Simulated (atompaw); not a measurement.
**magnesium (Mg) PAW (atompaw): all-electron and pseudo phase curves**

- Element: magnesium
- Generator: atompaw 4.2.0.5
- Type: PAW
- Functional: PBEsol
- Relativity: non-relativistic
- Frozen core: [He]
- Valence charge: 10
- Reference configuration: 2s2 2p6 3s1 3p0 (charge +1)
- Partial waves: 2s (bound): rc 1.05 bohr; 3s (bound): rc 1.60 bohr; 2p (bound): rc 0.70 bohr; 3p (bound, empty): rc 1.10 bohr
- Local potential: bessel scheme, radius 1.50 bohr
- Core correction: smooth core density matched at 0.85 bohr
- Augmentation charge: sinc compensation charge, radius 1.40 bohr; PAW radius 1.60 bohr; waves and projectors: custom rrkj gramschmidtortho

The phase is arctan(r·u′/u) with u = r·R(r), unwrapped; energies in Ry, scanned from -8 to 5 Ry. A pole is an energy at which the radial function vanishes at the test radius. The pseudo phase is shifted by a multiple of π to meet the all-electron one at the reference energy, and phase errors are pseudo minus all-electron; the curves can meet again beyond the range given. Levels narrower than the energy grid can be missing from the lists of poles.

```tsv
channel	radius (bohr)	reference energy (Ry)	poles, all-electron	poles, pseudo	unbroken range about the reference energy with phases within 0.05 rad	phase error 1 Ry above the reference energy (rad)
s	1.60	-0.83	-6.25	-6.25	the whole range	+0.003
p	1.60	-0.52	-3.79	-3.79	the whole range	+0.000
```

Phases in the p channel:

```
E (Ry)  all-electron  pseudo
 -8.00         1.317   1.318
 -7.76         1.311   1.312
 -7.52         1.305   1.305
 -7.28         1.298   1.298
 -7.04         1.289   1.290
 -6.80         1.280   1.280
 -6.56         1.270   1.270
 -6.32         1.258   1.258
 -6.08         1.243   1.243
 -5.84         1.225   1.225
 -5.60         1.202   1.202
 -5.36         1.170   1.171
 -5.12         1.124   1.124
 -4.88         1.044   1.045
 -4.64         0.875   0.875
 -4.40         0.316   0.316
 -4.16        -1.000  -1.000
 -3.92        -1.471  -1.471
 -3.68        -1.624  -1.624
 -3.44        -1.701  -1.701
 -3.20        -1.749  -1.749
 -2.96        -1.784  -1.784
 -2.72        -1.813  -1.813
 -2.48        -1.838  -1.838
 -2.24        -1.862  -1.862
 -2.00        -1.884  -1.884
 -1.76        -1.907  -1.907
 -1.52        -1.931  -1.931
 -1.28        -1.956  -1.956
 -1.04        -1.984  -1.984
 -0.80        -2.014  -2.014
 -0.56        -2.048  -2.048
 -0.32        -2.087  -2.087
 -0.08        -2.132  -2.132
  0.16        -2.185  -2.184
  0.40        -2.248  -2.248
  0.64        -2.325  -2.324
  0.88        -2.419  -2.418
  1.12        -2.536  -2.534
  1.36        -2.681  -2.677
  1.60        -2.856  -2.851
  1.84        -3.060  -3.052
  2.08        -3.281  -3.270
  2.32        -3.499  -3.486
  2.56        -3.696  -3.682
  2.80        -3.864  -3.849
  3.04        -4.000  -3.986
  3.28        -4.111  -4.097
  3.52        -4.199  -4.187
  3.76        -4.272  -4.260
  4.00        -4.332  -4.320
  4.24        -4.381  -4.370
  4.48        -4.423  -4.412
  4.72        -4.460  -4.448
  4.96        -4.491  -4.480
```

Timing: the atompaw run behind this needed 0.26 s (wall time) on one thread (processor not recorded).
